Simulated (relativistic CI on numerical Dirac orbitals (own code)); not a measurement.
# Calculated levels, Ts70+

Method of calculation: Dirac-Coulomb-Breit CI, KLI orbitals optimised for each configuration, QED by a radiative potential, unscaled Slater integrals (own radial code, finite nucleus).

Configuration list (outside the closed core [Ar] 3d10): 4s2.4p6.4d10.4f, 4s2.4p6.4d9.4f2, 4s2.4p6.4d10.5s, 4s2.4p5.4d10.4f2, 4s2.4p4.4d10.4f3, 4s2.4p6.4d10.5p, 4s2.4p6.4d9.4f.5s, 4s2.4p6.4d8.4f2.5s, 4s.4p6.4d10.4f2, 4s2.4p6.4d9.5s2, 4s2.4p6.4d10.5d, 4s2.4p6.4d9.4f.5p, 4s2.4p6.4d10.5f, 4s2.4p6.4d9.5s.5p, 4s2.4p6.4d8.4f.5s2, 4s2.4p6.4d10.5g. Levels of other configurations are missing.

The lowest level is 4s2.4p6.4d10.4f 2F°_5/2, with 100 % of that term; Hund's rules for 4s2.4p6.4d10.4f give 2F° with J = 5/2, in agreement.

```csv
No.,Configuration,Term,J,E (10³ cm⁻¹),%,Landé g,jj configuration (%)
1,4s2.4p6.4d10.4f,2F°,5/2,0.0,100,0.844,4f5/2 (100)
2,4s2.4p6.4d10.4f,2F°,7/2,476.0,100,1.131,4f7/2 (100)
3,4d9.4f2(3H),4G,5/2,3308.2,33,0.882,4d5/2^5 4f5/2^2 (99)
4,4d9.4f2(3H),4F,3/2,3316.7,82,0.475,4d5/2^5 4f5/2^2 (97)
5,4d9.4f2(3H),4G,7/2,3349.9,32,0.962,4d5/2^5 4f5/2^2 (98)
6,4d9.4f2(3H),2K,13/2,3362.0,44,0.971,4d5/2^5 4f5/2^2 (100)
7,4d9.4f2(3H),4H,9/2,3388.3,30,0.965,4d5/2^5 4f5/2^2 (100)
8,4d9.4f2(3H),2I,11/2,3406.7,30,0.962,4d5/2^5 4f5/2^2 (100)
9,4d9.4f2(1D),2D,5/2,3409.9,26,1.006,4d5/2^5 4f5/2^2 (98)
10,4d9.4f2(3F),4G,7/2,3450.9,28,1.001,4d5/2^5 4f5/2^2 (99)
11,4d9.4f2(3F),4D,3/2,3454.1,31,1.107,4d5/2^5 4f5/2^2 (98)
12,4d9.4f2(3F),4P,1/2,3483.7,50,1.758,4d5/2^5 4f5/2^2 (97)
13,4d9.4f2(3F),2H,9/2,3486.7,30,0.999,4d5/2^5 4f5/2^2 (99)
14,4d9.4f2(1S),2D,5/2,3624.1,35,1.184,4d5/2^5 4f5/2^2 (97)
15,4d9.4f2(3H),4F,7/2,3767.5,40,1.163,4d5/2^5 4f5/2 4f7/2 (100)
16,4d9.4f2(3H),4K,15/2,3799.6,69,1.077,4d5/2^5 4f5/2 4f7/2 (100)
17,4d9.4f2(3F),4G,9/2,3807.9,41,1.184,4d5/2^5 4f5/2 4f7/2 (98)
18,4d9.4f2(3H),4F,5/2,3813.7,48,0.960,4d5/2^5 4f5/2 4f7/2 (98)
19,4d9.4f2(3F),4H,11/2,3829.2,51,1.139,4d5/2^5 4f5/2 4f7/2 (100)
20,4d9.4f2(1I),2G,7/2,3839.1,39,1.085,4d5/2^5 4f5/2 4f7/2 (99)
21,4d9.4f2(3F),4H,13/2,3842.6,35,1.112,4d5/2^5 4f5/2 4f7/2 (100)
22,4d9.4f2(3H),2H,9/2,3864.6,46,0.996,4d5/2^5 4f5/2 4f7/2 (99)
23,4d9.4f2(1I),2L,17/2,3867.9,78,1.072,4d5/2^5 4f5/2 4f7/2 (99)
24,4d9.4f2(3F),4D,5/2,3872.7,32,1.144,4d5/2^5 4f5/2 4f7/2 (99)
25,4d9.4f2(3H),4I,13/2,3873.0,41,1.052,4d5/2^5 4f5/2 4f7/2 (100)
26,4d9.4f2(1G),2H,11/2,3880.9,36,1.052,4d5/2^5 4f5/2 4f7/2 (100)
27,4d9.4f2(1G),2D,3/2,3883.2,53,0.922,4d5/2^5 4f5/2 4f7/2 (99)
28,4d9.4f2(3H),4G,9/2,3884.2,53,1.100,4d5/2^5 4f5/2 4f7/2 (99)
29,4d9.4f2(3F),4F,7/2,3885.1,26,1.094,4d5/2^5 4f5/2 4f7/2 (99)
30,4d9.4f2(3F),2P,1/2,3901.2,45,0.566,4d5/2^5 4f5/2 4f7/2 (99)
31,4d9.4f2(3F),4P,3/2,3934.5,45,1.239,4d5/2^5 4f5/2 4f7/2 (99)
32,4d9.4f2(3F),4H,11/2,3935.6,58,1.096,4d5/2^5 4f5/2 4f7/2 (100)
33,4d9.4f2(3P),4D,7/2,3957.3,34,1.110,4d5/2^5 4f5/2 4f7/2 (100)
34,4d9.4f2(1I),2H,9/2,3961.9,47,1.026,4d5/2^5 4f5/2 4f7/2 (99)
35,4d9.4f2(3P),2D,5/2,3992.3,35,1.162,4d5/2^5 4f5/2 4f7/2 (97)
36,4d9.4f2(1I),2K,15/2,3999.7,66,1.065,4d5/2^5 4f5/2 4f7/2 (97)
37,4d9.4f2(3P),4F,9/2,4003.2,41,1.130,4d5/2^5 4f5/2 4f7/2 (99)
38,4d9.4f2(1I),2I,13/2,4017.6,58,1.061,4d5/2^5 4f5/2 4f7/2 (97)
39,4d9.4f2(1I),2H,11/2,4024.3,51,1.026,4d5/2^5 4f5/2 4f7/2 (98)
40,4d9.4f2(3P),4F,7/2,4035.7,55,1.192,4d5/2^5 4f5/2 4f7/2 (99)
41,4d9.4f2(3P),2P,1/2,4036.5,45,1.504,4d5/2^5 4f5/2 4f7/2 (96)
42,4d9.4f2(3P),2P,3/2,4048.5,34,1.247,4d5/2^5 4f5/2 4f7/2 (99)
43,4d9.4f2(3P),4P,5/2,4058.9,44,1.227,4d5/2^5 4f5/2 4f7/2 (99)
44,4d9.4f2(3H),4G,5/2,4110.8,36,0.863,4d5/2^5 4f5/2 4f7/2 (87)
45,4d9.4f2(3P),2D,3/2,4191.4,42,0.831,4d5/2^5 4f5/2 4f7/2 (85)
46,4d9.4f2(1I),2G,7/2,4196.5,59,0.866,4d5/2^5 4f5/2 4f7/2 (88)
47,4d9.4f2(3H),4K,17/2,4271.1,78,1.138,4d5/2^5 4f7/2^2 (99)
48,4d9.4f2(3H),2F,7/2,4306.3,55,1.126,4d5/2^5 4f7/2^2 (99)
49,4d9.4f2(3F),4H,13/2,4320.3,56,1.144,4d5/2^5 4f7/2^2 (99)
50,4d9.4f2(1G),2H,11/2,4332.7,49,1.135,4d5/2^5 4f7/2^2 (99)
51,4d9.4f2(3H),4I,15/2,4356.9,59,1.127,4d5/2^5 4f7/2^2 (97)
52,4d9.4f2(1G),2G,9/2,4359.7,52,1.141,4d5/2^5 4f7/2^2 (99)
53,4d9.4f2(3H),2H,11/2,4371.6,45,1.124,4d5/2^5 4f7/2^2 (98)
54,4d9.4f2(3F),2P,3/2,4380.7,43,1.119,4d5/2^5 4f7/2^2 (99)
55,4d9.4f2(3F),2D,5/2,4388.5,48,1.152,4d5/2^5 4f7/2^2 (99)
56,4d9.4f2(3H),4H,13/2,4451.7,50,1.128,4d5/2^5 4f7/2^2 (98)
57,4d9.4f2(1D),2F,7/2,4473.8,51,1.147,4d5/2^5 4f7/2^2 (99)
58,4d9.4f2(1D),2G,9/2,4481.1,46,1.159,4d5/2^5 4f7/2^2 (99)
59,4d9.4f2(3P),2P,1/2,4515.1,54,1.148,4d5/2^5 4f7/2^2 (99)
60,4d9.4f2(1D),2P,3/2,4529.8,43,1.168,4d5/2^5 4f7/2^2 (99)
61,4d9.4f2(3H),2G,9/2,4552.3,33,1.095,4d5/2^5 4f7/2^2 (91)
62,4d9.4f2(1S),2D,5/2,4623.9,52,1.173,4d5/2^5 4f7/2^2 (97)
63,4d9.4f2(3H),2F,7/2,4623.9,27,1.118,4d5/2^5 4f7/2^2 (84)
64,4d9.4f2(1S),2D,5/2,4656.6,44,1.202,4d5/2^5 4f7/2^2 (88)
65,4d9.4f2(3H),4K,11/2,4825.8,64,0.821,4d3/2^3 4d5/2^6 4f5/2^2 (99)
66,4d9.4f2(1D),2F,5/2,4884.1,48,0.824,4d3/2^3 4d5/2^6 4f5/2^2 (99)
67,4d9.4f2(3H),4I,9/2,4901.5,48,0.832,4d3/2^3 4d5/2^6 4f5/2^2 (100)
68,4d9.4f2(3F),4H,7/2,4940.3,47,0.795,4d3/2^3 4d5/2^6 4f5/2^2 (97)
69,4d9.4f2(3F),2P,1/2,4971.3,56,0.839,4d3/2^3 4d5/2^6 4f5/2^2 (98)
70,4d9.4f2(1S),2D,3/2,5132.2,46,0.762,4d3/2^3 4d5/2^6 4f5/2^2 (97)
```

Energies count from the lowest computed level; ° marks odd parity. Percentages are summed over parent terms; the parents shown are those of the largest component, closed shells are left out there. Filled j subshells are mostly left out of the jj labels.

The mean weight of the leading LS term, summed over parents, in these 70 levels is 47 %, and that of the leading jj configuration (from the same eigenvectors) 98 %, so jj coupling describes them better and the LS labels are nominal.

At this charge energies of transitions that change n are usually good to better than 1 %, and those within a shell (Δn = 0) to a few per cent.

LS names give the leading component of a level, which can be under half, so a name can repeat, a term be missing and a line seem to break the LS rules.

Run time: the calculation behind this took 1.2 s (wall time) on one thread (processor not recorded).
